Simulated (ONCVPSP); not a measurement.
Building the ONCV potential for copper (PBE, scalar-relativistic).

| Property | Result |
| --- | --- |
| Element | Cu (Z = 29) |
| Generator | ONCVPSP 4.0.1 |
| Type | optimised norm-conserving Vanderbilt (ONCV) |
| Functional | PBE |
| Relativity | scalar-relativistic |
| Frozen core | [Ne] |
| Valence charge | 19 |
| Reference configuration | 3s2 3p6 3d9 (charge +2) |
| Partial waves | 3s: rc 0.70 bohr, ncon 3, nbas 6, qcut 11.7 1/bohr, 1 projector; 3p: rc 1.15 bohr, ncon 4, nbas 9, qcut 11.9 1/bohr, 2 projectors, debl 0.6 Ha; 3d: rc 0.75 bohr, ncon 3, nbas 6, qcut 13.7 1/bohr, 2 projectors, debl 4 Ha |
| Local potential | polynomial inside 0.65 bohr (lpopt 4, dvloc0 4 Ha) |
| Core correction | none |

In the p channel the program set the typed energies aside and used -3.587, 0.250 Ha.

Question: Does the generator finish with these settings?

Answer: Yes, a potential is produced and its reference levels are reproduced.

Question: Does the potential have ghost states?

Answer: No bound ghost flagged; no localised positive-energy state flagged.

Question: Tests: 3s2 3p6 3d10 4s1; 3s2 3p6 3d10; 3s2 3p6 3d8; 3s2 3p6 3d7. Which has the largest error in its energy relative to the reference configuration, and how large is it?

Answer: 3s2 3p6 3d10 4s1, with +69 meV (all-electron minus pseudo) on -29.48 eV.

The ONCVPSP run behind this needed 2.8 s (wall time) on one thread (processor not recorded).
